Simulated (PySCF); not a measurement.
## Ionisation energy of At(60+) by level of theory

At(60+) [Ar] 3d7 (4F) → At(61+) [Ar] 3d6 (5D), as a difference of total energies. Calculation: PySCF 2.14, in an uncontracted even-tempered set (17 s from 16 bohr⁻², ratio 2.5; 13 p from 21 bohr⁻², ratio 2.5; 7 d from 21 bohr⁻², ratio 2.5; 4 f from 83 bohr⁻², ratio 2.7; 3 g from 130 bohr⁻², ratio 2.7); scalar relativity by spin-free X2C-1e. Correlated levels: outer shells: [Ne] frozen; virtual orbitals above 40 to 60 times the deepest correlated orbital energy dropped. The calculations carry no spin-orbit coupling.

| method | ionisation energy (eV) |
| --- | --- |
| UHF | 6491.2 |
| LDA | 6489.5 |
| PBE | 6491.1 |
| PBE0 | 6491.7 |
| r2SCAN | 6493.7 |
| M06-L | 6493.1 |
| PBEsol | 6489.9 |
| MP2 (outer shells) | 6492.3 |
| SCS-MP2 (outer shells) | 6492.5 |

Spin-orbit coupling is strong in these open shells (close to jj coupling). The scalar numbers leave it out and a first-order estimate fails, so it can dominate the gap to the real levels.

Breit and QED terms and the two-electron picture change are absent.

For comparison: 6445 ± 10 eV (theoretical estimate listed by NIST; NIST Atomic Spectra Database, ionization energies).
